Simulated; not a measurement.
Reactions of `[SiH3][GeH]1[CH2][O]1`.

Calculated with an electronic-structure code (gas phase, PBE0-D4/def2-TZVP geometries, no zero-point term in ΔE). CBS: MP2 limit from def2 TZ/QZ plus the TZ coupled-cluster correction, frozen cores. This one scheme is used for every species, atoms too. DFT in def2-TZVPP. No spin–orbit coupling; open shells (•) take unrestricted orbitals. Spin–orbit coupling would lower the free atoms: a little for C, O, Si; clearly for Ge. For Ge outer-core shells are correlated without core-valence functions, so the limit isn't a true one: a few kJ/mol of doubt a bond, and 10 to 20 or more in all where bonds break to atoms. Scalar relativity is left out up to krypton. One conformer a species, not always the lowest.

```tsv
reaction	HF/CBS(def2) (kcal/mol)	r2SCAN-D4 (kcal/mol)	CCSD/CBS(def2) (kcal/mol)	ωB97X-V (kcal/mol)	CCSD(T)/CBS(def2) (kcal/mol)
`[SiH3][GeH]1[CH2][O]1` + `[SiH3]Cl` → `Cl[SiH2][GeH]1[CH2][O]1` + SiH₄	2.3	0.7	1.2	1.0	0.9
`[SiH3][GeH]1[CH2][O]1` + `BCN=C` → `C=NC[SiH3]` + `[BH2][GeH]1[CH2][O]1`	8.9	5.4	6.5	7.7	5.7
`[SiH3][GeH]1[CH2][O]1` → `[SiH3][CH]1[O][GeH2]1`	5.2	7.6	6.1	6.3	6.2
`[SiH3][GeH]1[CH2][O]1` → C• + Ge• + 6 H• + O• + Si•	532.5	764.1	750.7	764.8	763.8
`[SiH3][GeH]1[CH2][O]1` + H₂O → `[OH][GeH]1[CH2][O]1` + SiH₄	-6.0	0.9	0.8	-1.3	1.4
`[SiH3][GeH]1[CH2][O]1` → `O=[CH][GeH2][SiH3]`	-15.2	-4.7	-5.6	-6.8	-4.4
`[SiH3][GeH]1[CH2][O]1` + BH₃ → `[BH2][GeH]1[CH2][O]1` + SiH₄	4.4	0.0	2.3	2.9	1.6
`[SiH3][GeH]1[CH2][O]1` + H–F → `[F][GeH]1[CH2][O]1` + SiH₄	-14.7	-6.7	-5.5	-8.7	-4.7
`[SiH3][GeH]1[CH2][O]1` + HCl → `[Cl][GeH]1[CH2][O]1` + SiH₄	-16.6	-10.4	-10.3	-11.7	-9.8
`[SiH3][GeH]1[CH2][O]1` + `C=N` → `C=[N][GeH]1[CH2][O]1` + SiH₄	1.0	5.1	4.6	3.6	4.6
```

Largest T1 diagnostic: 0.018, for `[BH2][GeH]1[CH2][O]1`.

Wall times of runs on species here (2 to 11 atoms): PBE0-D4/def2-TZVPP single point (18 runs), 0.15 to 4.2 s each on 2 to 4 threads; wB97X-V/def2-TZVPP single point (18 runs), 0.4 to 13 s each on 2 to 4 threads; PBE0-D4/def2-TZVP vibrational analysis (13 runs), 0.8 s to 3.3 min each on 2 threads; CCSD(T)/def2-TZVPP single point (18 runs), 0.25 s to 7.4 min each on 2 to 4 threads. They ran on various AMD EPYC, Arm Neoverse and Intel Xeon processors (where recorded). Some hosts were shared, and the program was a development build.
